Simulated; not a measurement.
A set of 12 reactions (ligand exchange), with CCSD(T)/CBS values in kJ/mol:

```csv
reaction,ΔE
`[O]=[Mo]([OH])([F])=[S]` + NH₃ → `[NH2][Mo](=[O])([F])=[S]` + H₂O,9.1
`C[CH2][Al]([NH2])[NH2]` + `O[SiH3]` → `[NH2][Al]([NH2])[O][SiH3]` + `CC`,-175.6
`F[SiH2]N[SiH](F)F` + H–F → `F[SiH](F)F` + `N[SiH2]F`,-76.1
`P[SiH2][GaH2]` + `CCO` → `CCO[SiH2]P` + `[GaH3]`,-67.7
`N[SiH2][S][GeH3]` + `N[SiH](N)O` → `N[SiH2]N[SiH](N)O` + `[SH][GeH3]`,-6.5
`C[SiH]([AlH2])N[SiH3]` + `CCNC` → `CC[N](C)[AlH2]` + `C[SiH2]N[SiH3]`,-87.9
`F[SiH](F)Br` + NH₃ → `N[SiH](F)Br` + H–F,75.4
`OC(F)B(F)F` + NH₃ → `NB(F)F` + `OCF`,-133.8
`B/C=N\BF` + `NCS` → `BSCN` + `C=NBF`,-106.9
`[CH3][GeH]([F])[Br]` + `BN` → `B[NH][GeH]([CH3])[F]` + HBr,69.6
`C=N[SiH2]O[SiH3]` + H–F → `F[SiH2]O[SiH3]` + `C=N`,-100.8
`C[O][Sn][Cl]` + H–F → `C[O][Sn][F]` + HCl,30.7
```

Isolated molecules relaxed with PBE0-D4/def2-TZVP; ΔE leaves out vibrations. CCSD(T)/CBS adds triple-zeta CCSD(T) − MP2 to the extrapolated MP2 energy (def2 sets, frozen cores). This one scheme is used for every species. DFT in def2-TZVPP. B3LYP here is the variant with VWN-RPA as its local correlation; programs differ in this. def2 core potentials past Kr. For Br, Ga, Ge, Mo, Sn outer-core shells are correlated without core-valence functions, which leaves a few kJ/mol of doubt a bond. Scalar relativity is left out up to krypton. Each species was taken in one conformer, which may not be the lowest. Close contacts that the SMILES don't draw, and that count in the energies: H···Al 2.00 Å in `C[SiH]([AlH2])N[SiH3]`; N···B 1.97 Å in `B/C=N\BF`.

(1) Give the mean, mean absolute and largest difference (level minus CCSD(T)/CBS, kJ/mol) for: PBE-D4, r2SCAN-D4, PBE0-D4, B3LYP-D4, ωB97X-V, ωB97M-V, B2PLYP, PBE0, HF/def2-TZVPP, MP2/def2-TZVPP, MP2/def2-QZVPP, SCS-MP2/def2-QZVPP, HF/CBS(def2), CCSD/CBS(def2). (Best estimate.)

The largest T1 diagnostic in the set is 0.025, for `[O]=[Mo]([OH])([F])=[S]` (customary mark 0.02).

CCSD(T)/CBS is a level of theory with its own doubt, and the functionals carry their triple-zeta basis error, so these figures describe this set and don't rank the functionals.

Results:

(1) Computed: 
```
             level  mean  mean absolute  largest
            PBE-D4   7.0            7.9     21.4
         r2SCAN-D4   1.1            4.3     11.1
           PBE0-D4   5.0            6.2     19.3
          B3LYP-D4  -1.0            3.8      7.2
           ωB97X-V  -0.6            4.0     -9.6
           ωB97M-V  -0.7            3.4     -6.9
            B2PLYP  -2.7            6.0     -9.3
              PBE0   4.3            5.8     18.9
     HF/def2-TZVPP  -8.5           13.4    -26.1
    MP2/def2-TZVPP  -1.8            3.2    -11.4
    MP2/def2-QZVPP  -1.2            3.3    -10.8
SCS-MP2/def2-QZVPP  -3.3            4.1    -12.2
      HF/CBS(def2)  -9.2           14.4    -27.8
    CCSD/CBS(def2)  -1.4            1.7     -4.0
```

Wall-clock times of runs on species here (2 to 15 atoms): PBE-D4/def2-TZVPP single point (43 runs), 0.2 to 10 s each on 2 to 4 threads, plus one NVIDIA H100 GPU for 2 of the runs; B3LYP-D4/def2-TZVPP single point (43 runs), 0.25 to 15 s each on 2 to 4 threads, plus one NVIDIA H100 GPU for 2 of the runs; B97M-V/def2-TZVPP single point (40 runs), 0.45 to 20 s each on 2 to 4 threads; CCSD(T)/def2-QZVPP single point (11 runs), 0.75 s to 4.8 min each on 2 threads, plus one NVIDIA H100 GPU for 2 of the runs; PBE0-D4/def2-TZVP relaxation (43 runs), 0.65 s to 3.9 min each on 2 to 4 threads, plus one NVIDIA H100 GPU for 2 of the runs; PBE0-D4/def2-TZVP vibrational analysis (40 runs), 0.8 s to 6.4 min each on 2 to 4 threads. They ran on various AMD EPYC, Arm Neoverse and Intel Xeon processors (where recorded). Some hosts and some GPUs were shared with other jobs. The program was a development build.
